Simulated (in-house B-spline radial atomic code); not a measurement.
Removal energies of one electron outside the [Xe] 4f14 5d10 core along the 79-electron series, with the parts due to correlation (partial-wave tail included) and to Breit and QED terms, both contained in the total; recoil is left out. Computed with a B-spline radial code for spherical atoms: frozen-core Dirac-Hartree-Fock with a screened correlation potential.

For ions that NIST doesn't list, the configuration is carried over from the isoelectronic series.

| ion | Z | removal energy of 6s1/2 (eV) | correlation part of 6s1/2 (eV) | Breit and QED part of 6s1/2 (eV) | removal energy of 6p1/2 (eV) | correlation part of 6p1/2 (eV) | Breit and QED part of 6p1/2 (eV) |
| --- | --- | --- | --- | --- | --- | --- | --- |
| Db26+ | 105 | 631.91 | 3.3502 | -1.1743 | 590.29 | 3.4272 | -1.0675 |
| Sg27+ | 106 | 670.46 | 3.3889 | -1.2599 | 627.36 | 3.4846 | -1.1537 |
| Bh28+ | 107 | 710.15 | 3.4263 | -1.3495 | 665.56 | 3.541 | -1.2449 |
| Hs29+ | 108 | 751.01 | 3.4624 | -1.4434 | 704.93 | 3.5962 | -1.3412 |
| Mt30+ | 109 | 793.02 | 3.4971 | -1.541 | 745.46 | 3.6503 | -1.4429 |
| Ds31+ | 110 | 836.24 | 3.5305 | -1.6429 | 787.18 | 3.7032 | -1.5502 |
| Rg32+ | 111 | 880.68 | 3.5625 | -1.7496 | 830.12 | 3.7553 | -1.6635 |
| Cn33+ | 112 | 926.35 | 3.5929 | -1.8605 | 874.3 | 3.8059 | -1.7829 |
| Fl35+ | 114 | 1021.46 | 3.6494 | -2.0956 | 966.45 | 3.9036 | -2.0412 |
| Mc36+ | 115 | 1070.97 | 3.6752 | -2.2201 | 1014.49 | 3.9506 | -2.1807 |
| Lv37+ | 116 | 1121.79 | 3.6997 | -2.3488 | 1063.86 | 3.9963 | -2.3273 |
| Ts38+ | 117 | 1173.97 | 3.7223 | -2.4821 | 1114.62 | 4.0404 | -2.4815 |
| Og39+ | 118 | 1227.53 | 3.7434 | -2.6197 | 1166.78 | 4.0832 | -2.6433 |

Run times: 13 timed runs behind this needed 2.8 to 7.5 min of wall time each (median 5 min), on one thread (processor not recorded).
